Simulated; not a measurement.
The numbers below are computed, except where a source is named.
Task: The mean radii <r> (bohr) of the occupied orbitals of an atom or ion are listed with their occupations. Level of theory: scalar-relativistic Kohn-Sham, SOGGA, spin-polarised, spherical densities, finite nucleus; Fermi nuclear charge, rms radius of each element as measured or else 0.836 A^(1/3) + 0.57 fm (a radial shooting solver on a logarithmic mesh with Libxc functionals).

orbital  occ.       <r>
1s          2  0.009812
2s          2   0.04120
2p          6   0.04156
3s          2    0.1076
3p          6    0.1173
3d         10    0.1083
4s          2    0.2295
4p          6    0.2578
4d         10    0.2663
4f         14    0.2528
5s          2    0.4530
5p          6    0.5246
5d         10    0.5921
6s          2    0.9271
5f         14    0.7095
6p          6     1.166
7s          2     2.453
6d         10     1.751

Name the element and its charge. Open shells, if any, are filled with parallel spins first.

Result: Z = 112, copernicium, charge 0: Cn in [Rn] 5f14 6d10 7s2. The 1s radius gives Z: for a bare nucleus <r> = (2 gamma + 1)/(2Z) with gamma = sqrt(1 - (Z/c)^2), 0.009609 bohr for Z = 112, and screening makes it slightly larger (0.009812 here). The occupations add up to 112, and the charge is Z minus that.

The calculation behind this needed 0.38 s (wall time) on one thread of Arm Neoverse V2. The host was shared, so the time is rough.
